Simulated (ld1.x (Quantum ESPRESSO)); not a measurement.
## thulium (Tm): TM pseudisation with PBE, scalar-relativistic reference atom.

```json
{"Element": "Tm (Z = 69)", "Generator": "ld1.x (Quantum ESPRESSO) 7.5", "Type": "norm-conserving Troullier–Martins (Kleinman–Bylander form)", "Functional": "PBE", "Relativity": "scalar-relativistic", "Frozen core": "[Kr] 4d10", "Valence charge": "23", "Reference configuration": "4f13 5s2 5p6 5d0 6s2 6p0", "Partial waves": "5p (bound): rc 2.30 bohr; 5d (bound, empty): rc 2.80 bohr; 4f (bound): rc 1.25 bohr; 5s (bound): rc 1.45 bohr", "Local potential": "the s channel", "Core correction": "Bessel-smoothed model core, default radius (core density twice the valence density)"}
```

Occupied shells without a wave of their own: 6s. They enter only through the test configuration that unscreens the potential, and ld1.x also counts them in the model core charge.

All-electron outer shells of the reference configuration (PBE, scalar-relativistic, ld1.x):

| shell | level (eV) | outermost node (bohr) | outermost maximum (bohr) |
| --- | --- | --- | --- |
| 4p | -326.31 | 0.26 | 0.49 |
| 4d | -171.61 | 0.24 | 0.50 |
| 5s | -53.37 | 0.59 | 1.10 |
| 5p | -26.90 | 0.63 | 1.26 |
| 6s | -3.87 | 1.49 | 3.33 |
| 4f | -3.09 | – | 0.50 |
| 6p | -1.12 | 1.84 | 4.67 |
| 5d | -0.79 | 0.72 | 2.12 |

Problem. Estimate the cutoffs (Ry, on a coarse ladder) from which the occupation-weighted sum of valence levels, in a spherical-Bessel basis at the reference potential, stays within 10 and 1 mRy of its value at 400 Ry.

Solution. 300 Ry and over 300 Ry.

Problem. Does the potential have ghost states?

Solution. No extra level below or beside the all-electron valence levels (p, d, f, s tested).

Problem. Which valence shell sets the plane-wave cutoff?

Solution. 4f: its level needs 260 Ry to come within 1 mRy, against 110 Ry for 5s.

Its largest configuration-test error is -897 meV (4f13 5s2 5p6 5d0 6s0 6p0). 1 of 7 tests not solved or not reliable. Not counted: 4f12 5s2 5p6 5d0 6s0 6p0 (solver errors, printed error -1.2 eV).

ld1.x takes every shell without a wave as core, so the model core holds the 6s electrons as well and exchange and correlation see them twice. This cancels in the reference configuration, but the file is broken for other ones, and its errors say nothing about a proper core correction.

Time and hardware: the calculation behind this needed 2 s of wall time on one thread (processor not recorded).
